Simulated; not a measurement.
## Nudged elastic band run: CH5SSb

Input file:

```yaml
crystal:
  periodic: [false, false, false]
  atoms:
    - { symbol: C, position_ang: [-0.736356, 0.821324, -0.393489] }
    - { symbol: Sb, position_ang: [1.371349, 0.197714, -0.443549] }
    - { symbol: S, position_ang: [1.407363, -0.936008, 1.765303] }
    - { symbol: H, position_ang: [-0.842601, 1.631646, 0.35242] }
    - { symbol: H, position_ang: [-1.390257, -0.026663, -0.117279] }
    - { symbol: H, position_ang: [-1.024499, 1.201664, -1.393989] }
    - { symbol: H, position_ang: [0.99815, -1.235645, -1.363758] }
    - { symbol: H, position_ang: [0.30905, -1.711232, 1.538541] }
basis:
  gaussian: { orbitals: def2-SVP }
hamiltonian:
  xc: pbe
neb:
  order_check: false
  images: 9
  f_tol: 0.05
  max_iterations: 60
  spring: 20.0
  final_atoms:
    - { symbol: C, position_ang: [-0.79994997, 0.85742843, -0.47869375] }
    - { symbol: Sb, position_ang: [1.21814077, 0.00739639, -0.28170004] }
    - { symbol: S, position_ang: [0.66248477, -1.69685357, 1.43669902] }
    - { symbol: H, position_ang: [-0.98455125, 1.53660057, 0.37494196] }
    - { symbol: H, position_ang: [-1.55576831, 0.05072354, -0.48069659] }
    - { symbol: H, position_ang: [-0.85725024, 1.43222972, -1.42479153] }
    - { symbol: H, position_ang: [0.93641261, -1.12159809, -1.57275446] }
    - { symbol: H, position_ang: [1.47268062, -1.12312698, 2.37119539] }
  initial_path:
    images:
      - { positions_ang: [[-0.736356, 0.821324, -0.393489], [1.371349, 0.197714, -0.443549], [1.407363, -0.936008, 1.765303], [-0.842601, 1.631646, 0.35242], [-1.390257, -0.026663, -0.117279], [-1.024499, 1.201664, -1.393989], [0.99815, -1.235645, -1.363758], [0.30905, -1.711232, 1.538541]] }
      - { positions_ang: [[-0.73698498, 0.8341927, -0.40339183], [1.33889669, 0.17846045, -0.42002834], [1.26339153, -0.93730688, 1.77587883], [-0.83717749, 1.65585159, 0.33997575], [-1.41771813, 0.00641091, -0.1487611], [-1.00715163, 1.23300973, -1.41139671], [0.95040886, -1.25631541, -1.33238486], [0.53853415, -1.77150308, 1.54430826]] }
      - { positions_ang: [[-0.73761396, 0.8470614, -0.41329466], [1.30644438, 0.1592069, -0.39650769], [1.11942006, -0.93860577, 1.78645467], [-0.83175398, 1.68005717, 0.32753149], [-1.44517926, 0.03948483, -0.1802432], [-0.98980426, 1.26435546, -1.42880442], [0.90266772, -1.27698583, -1.30101172], [0.7680183, -1.83177416, 1.55007553]] }
      - { positions_ang: [[-0.73824294, 0.8599301, -0.42319749], [1.27399206, 0.13995335, -0.37298703], [0.97544859, -0.93990465, 1.7970305], [-0.82633047, 1.70426276, 0.31508724], [-1.4726404, 0.07255874, -0.2117253], [-0.97245689, 1.29570118, -1.44621213], [0.85492659, -1.29765624, -1.26963858], [0.99750246, -1.89204524, 1.55584279]] }
      - { positions_ang: [[-0.73887192, 0.8727988, -0.43310032], [1.24153975, 0.1206998, -0.34946637], [0.83147712, -0.94120354, 1.80760633], [-0.82090696, 1.72846835, 0.30264298], [-1.50010153, 0.10563266, -0.2432074], [-0.95510952, 1.32704691, -1.46361984], [0.80718545, -1.31832665, -1.23826544], [1.22698661, -1.95231633, 1.56161006]] }
      - { positions_ang: [[-0.7395009, 0.88566751, -0.44300315], [1.20908744, 0.10144625, -0.32594571], [0.68750565, -0.94250242, 1.81818216], [-0.81548345, 1.75267394, 0.29019873], [-1.52756266, 0.13870657, -0.2746895], [-0.93776215, 1.35839264, -1.48102755], [0.75944431, -1.33899707, -1.2068923], [1.45647076, -2.01258741, 1.56737732]] }
      - { positions_ang: [[-0.75159072, 0.88001969, -0.45014127], [1.21089811, 0.08263627, -0.31709658], [0.68250147, -1.09337265, 1.74188553], [-0.84929701, 1.70945926, 0.30714738], [-1.53320379, 0.12110996, -0.31589092], [-0.92165977, 1.37316006, -1.46978035], [0.79483797, -1.29551727, -1.28006473], [1.45971273, -1.83469532, 1.72814094]] }
      - { positions_ang: [[-0.76368053, 0.87437187, -0.45727939], [1.21270877, 0.0638263, -0.30824745], [0.6774973, -1.24424288, 1.66558891], [-0.88311057, 1.66624459, 0.32409602], [-1.53884492, 0.10351336, -0.35709233], [-0.90555739, 1.38792747, -1.45853315], [0.83023163, -1.25203748, -1.35323716], [1.4629547, -1.65680324, 1.88890455]] }
      - { positions_ang: [[-0.77577034, 0.86872406, -0.46441751], [1.21451944, 0.04501633, -0.29939831], [0.67249312, -1.39511311, 1.58929228], [-0.91692413, 1.62302991, 0.34104467], [-1.54448605, 0.08591675, -0.39829375], [-0.88945501, 1.40269489, -1.44728594], [0.86562529, -1.20855768, -1.42640959], [1.46619667, -1.47891115, 2.04966816]] }
      - { positions_ang: [[-0.78786015, 0.86307624, -0.47155563], [1.2163301, 0.02620636, -0.29054918], [0.66748895, -1.54598334, 1.51299565], [-0.95073769, 1.57981524, 0.35799332], [-1.55012718, 0.06832015, -0.43949517], [-0.87335262, 1.4174623, -1.43603874], [0.90101895, -1.16507789, -1.49958202], [1.46943865, -1.30101907, 2.21043178]] }
      - { positions_ang: [[-0.79994997, 0.85742843, -0.47869375], [1.21814077, 0.00739639, -0.28170004], [0.66248477, -1.69685357, 1.43669902], [-0.98455125, 1.53660057, 0.37494196], [-1.55576831, 0.05072354, -0.48069659], [-0.85725024, 1.43222972, -1.42479153], [0.93641261, -1.12159809, -1.57275446], [1.47268062, -1.12312698, 2.37119539]] }
```

Command:

```bash
$ dft run input.yaml --threads 1 --pin off --max-ram 2048MiB --backend cpu --events-out ev --progress --plain --runs-dir out
```

Output, in part (warnings, iteration lines, the closing report on the highest movable image, with atoms numbered from 0):

```
NEB end point (image 0): max|allowed force component| = 6.021e-3 eV/Å (the criterion of neb.relax_end_points is 1.000e-2)
NEB end point (image 10): max|allowed force component| = 1.395e-2 eV/Å (the criterion of neb.relax_end_points is 1.000e-2)
NEB iter   1: max|band force component| = 3.531e1 eV/Å  barrier→ = 6.1415 eV  barrier← = 6.1768 eV  Δτ_max = 0.1995 Å  (289 SCF iters)
NEB iter   2: max|band force component| = 8.542e0 eV/Å  barrier→ = 0.8755 eV  barrier← = 0.9108 eV  Δτ_max = 0.2000 Å  (285 SCF iters)
NEB iter   3: max|band force component| = 4.574e0 eV/Å  barrier→ = 0.3486 eV  barrier← = 0.3839 eV  Δτ_max = 0.1991 Å  (271 SCF iters)
NEB iter   4: max|band force component| = 5.723e-1 eV/Å  barrier→ = 0.1158 eV  barrier← = 0.1511 eV  Δτ_max = 0.1966 Å  (247 SCF iters)
NEB iter   5: max|band force component| = 4.903e-1 eV/Å  barrier→ = 0.0780 eV  barrier← = 0.1133 eV  CI = image 4  Δτ_max = 0.0589 Å  (245 SCF iters)
NEB iter   6: max|band force component| = 2.086e-1 eV/Å  barrier→ = 0.0731 eV  barrier← = 0.1084 eV  CI = image 4  Δτ_max = 0.0548 Å  (241 SCF iters)
NEB iter   7: max|band force component| = 1.043e-1 eV/Å  barrier→ = 0.0719 eV  barrier← = 0.1071 eV  CI = image 4  Δτ_max = 0.0291 Å  (249 SCF iters)
NEB iter   8: max|band force component| = 6.872e-2 eV/Å  barrier→ = 0.0717 eV  barrier← = 0.1070 eV  CI = image 4  Δτ_max = 0.0516 Å  (248 SCF iters)
NEB iter   9: max|band force component| = 4.993e-2 eV/Å  barrier→ = 0.0716 eV  barrier← = 0.1069 eV  CI = image 4  Δτ_max = 0.0000 Å  (501 SCF iters)
Total energy: -18480.98848467 eV, -679.1637999478 hartree
Atom 0 at    -0.788662     0.944199    -0.468277 Å, force    -0.014559     0.023302    -0.010758 eV/Å
Atom 1 at     1.251981     0.146852    -0.297985 Å, force    -0.000482    -0.003025     0.003749 eV/Å
Atom 2 at     0.854018    -0.950763     1.919882 Å, force     0.005849    -0.011185    -0.001493 eV/Å
Atom 3 at    -0.884367     1.828958     0.190122 Å, force     0.005062    -0.006131    -0.006526 eV/Å
Atom 4 at    -1.516618     0.170391    -0.163930 Å, force     0.005565    -0.006095     0.001538 eV/Å
Atom 5 at    -0.968853     1.251860    -1.517866 Å, force     0.000924    -0.005216     0.010883 eV/Å
Atom 6 at     0.844381    -1.284817    -1.207312 Å, force     0.002158    -0.000271     0.001502 eV/Å
Atom 7 at     1.300318    -2.163881     1.489565 Å, force    -0.004516     0.008622     0.001107 eV/Å
Dipole moment:    -0.005952     0.065104    -0.355695 e Å
```

The forces met the threshold. Another band between the same ends (9 images) ends at a top of the same energy, where a vibrational analysis finds 1 clearly imaginary mode.

Final band (atoms are numbered from 1 in the order of the input):

| image | path coordinate (Å) | energy (kcal/mol) | dihedral C1–Sb2–S3–H8 (°) |
| --- | --- | --- | --- |
| 0 | 0.00 | 0.0 | 51 |
| 1 | 0.36 | 0.2 | 66 |
| 2 | 0.73 | 0.7 | 84 |
| 3 | 1.09 | 1.3 | 105 |
| 4 | 1.46 | 1.7 | 127 |
| 5 | 1.79 | 1.4 | 147 |
| 6 | 2.12 | 0.8 | 166 |
| 7 | 2.45 | 0.2 | -175 |
| 8 | 2.78 | -0.3 | -156 |
| 9 | 3.11 | -0.7 | -136 |
| 10 | 3.44 | -0.8 | -116 |

Time of the run: 3.2 min on 1 thread of Intel(R) Xeon(R) Processor @ 2.70GHz, on a shared host, peak memory 0.13 GiB.
